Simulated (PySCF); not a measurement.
Structure elucidation problem

The spectra below were simulated for a compound C$_{4}$H$_{10}$ClPSi$_{2}$.

1H NMR (600 MHz, computed): δ 4.88 (m, 1H), 4.22 (s, 3H), 3.47 (m, 1H), 1.74 (d, 3H), 1.39 (m, 2H).

13C{1H} NMR (computed): δ 118.0, 116.4, 51.0, 24.3.

Calculated, not measured (PySCF 2.14.0 with density-fitted response routines): geometry from GFN2-xTB, shieldings: GIAO PBE0/pcSseg-1. One averaged value for each set of equivalent atoms, one conformer, in vacuum, non-relativistic.

Scale: 1H and 13C against TMS (reference shieldings calculated alike).

Q: Choose the structure that fits.
A. C[C@@H](Cl)[Si@H](P)C#C[SiH3]
B. C=C/C(=C/[SiH3])[Si@H](P)Cl
C. C=C/C(=C\[SiH3])[Si@H](P)Cl
D. P[Si@@H]1CC(Cl)=CC[SiH2]1
E. C[SiH2][C@@]1(Cl)C=C[Si@H]1P

A: A. 

4 carbon signals for 4 carbons: no two carbons are equivalent. Carbon types of the structure: 2 × C, 1 × CH, 1 × CH3, leaving 6 H on heteroatoms. δC 118.0, 116.4: alkyne carbon. δC 51.0: sp3 CH bonded to Cl and Si; pulled downfield by the heteroatom. δC 24.3: methyl carbon; a saturated carbon with 1 carbon neighbour and no heteroatom attached. δH 4.22: hydrogen on a silicon bonded to C. δH 3.47: hydrogen on an sp3 CH bonded to Cl and Si; its carbon carries Cl, an electronegative neighbour.

The others: C=C/C(=C\[SiH3])[Si@H](P)Cl would give 7 signals for carbon-bound and other non-exchanging H, not 5; C[SiH2][C@@]1(Cl)C=C[Si@H]1P would give 7 signals for carbon-bound and other non-exchanging H, not 5; P[Si@@H]1CC(Cl)=CC[SiH2]1 would give 9 signals for carbon-bound and other non-exchanging H, not 5; C=C/C(=C/[SiH3])[Si@H](P)Cl would give 7 signals for carbon-bound and other non-exchanging H, not 5.

Carbons that carry Cl, above all several Cl atoms, come out too deshielded, partly because spin–orbit coupling is missing. Splittings by 31P in the carbon and heteronuclear signals aren't shown, as no couplings were computed. Shifts are as computed. Against solution values, carbons near 30 ppm lie about +3 ppm off and those near 130 ppm about +5 ppm; carbons on Cl a further +6 ppm. Of 1309 compounds with measured shifts, 239 miss one by over three times the rms of a fit or turn the order of signals round; such compounds aren't used in these exercises. No couplings were computed; multiplicities are counted from neighbouring protons, with m where these are inequivalent, close in shift, in a saturated or five-membered ring or joined by F or P, and br s for small geminal =CH2 splittings.

Run times: 5 timed runs behind this (PBE0/pcSseg-1 NMR shielding; inputs of 18 atoms) took 47 to 50 s of wall time each (median 49 s), on one thread of Arm Neoverse V1. The hosts were shared with other jobs.
